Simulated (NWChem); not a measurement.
```json
[
 {"": "A", "SMILES": "C[C@H]([SiH3])C#N", "formula": "C3H7NSi", "geometry optimised at": "B3LYP/6-31G* (spherical d)"},
 {"": "B", "SMILES": "O[SiH]1OCO1", "formula": "CH4O3Si", "geometry optimised at": "PBE0/def2-SVP"},
 {"": "C", "SMILES": "O[Si@@H](F)[SiH2]Cl", "formula": "Si2H4OClF", "geometry optimised at": "PBE0/def2-SVP"},
 {"": "D", "SMILES": "C([SiH2]O)(=O)O", "formula": "CH4O3Si", "geometry optimised at": "PBE0/def2-SVP"}
]
```

Task: Rank by dipole moment, lowest first, as NWChem gives it at BLYP/def2-TZVP. Flexible species stand in one conformer each, which need not be the lowest.

Result: B (0.99 D), C (1.33 D), D (1.84 D), A (3.99 D)
